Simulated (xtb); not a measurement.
Here is a job for xtb.
```
$ xtb mol.xyz --gfn 1 --uhf 1 --etemp 10000 --json

# file mol.xyz
3

O      0.06734955     0.70545160    -0.04079075
O      0.02832837    -0.59600105    -0.02035813
H     -0.76542330    -0.87560443     0.48919096
```

**Question.** Estimate the dipole moment that xtb with GFN1-xTB returns for this input.

**Answer.** 3.33 D

**Question.** What is the computed total energy (a free energy at this electronic temperature) (GFN1-xTB)?

**Answer.** -9.7489 Eh
